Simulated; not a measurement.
All-electron atom: Fm95+ in [He] 2s2 2p1 (the NIST ground configuration).

Calculated with a radial shooting solver on a logarithmic mesh with Libxc functionals: Dirac Kohn-Sham, PBE, spin-unpolarised, spherical densities, point nucleus; open shells fill j = l - 1/2 first.

Energy parts (hartree):
| part | energy |
|---|---|
| total | -16214.0549 |
| kinetic | 24129.8043 |
| electron-nucleus | -40650.8676 |
| Hartree | 436.9563 |
| exchange-correlation | -129.9478 |

Orbitals (lengths in bohr, moments of r in powers of bohr; <r^-3> diverges for s and p1/2; r(90%) holds 90 % of the orbital's charge):
| orbital | occ. | eigenvalue (hartree) | r(90%) | <r^2> | <r^-3> |
|---|---|---|---|---|---|
| 1s1/2 | 2 | -5740.857 | 0.0223 | 0.0002026 | - |
| 2s1/2 | 2 | -1449.421 | 0.0762 | 0.002785 | - |
| 2p1/2 | 1 | -1431.887 | 0.0650 | 0.001853 | - |
| 2p3/2 | 0 | -1198.484 | 0.0788 | 0.002877 | 52700 |

The highest occupied level is 2p1/2 at -38964 eV. Summed over all electrons, <r^2> = 0.007827 bohr^2, which gives a Langevin (diamagnetic) susceptibility term of -0.0062 x 10^-6 cm^3/mol. The density falls to 0.001 e/bohr^3 at r = 0.21 bohr.

Cost: the run behind this took 0.02 s on one thread (processor not recorded).
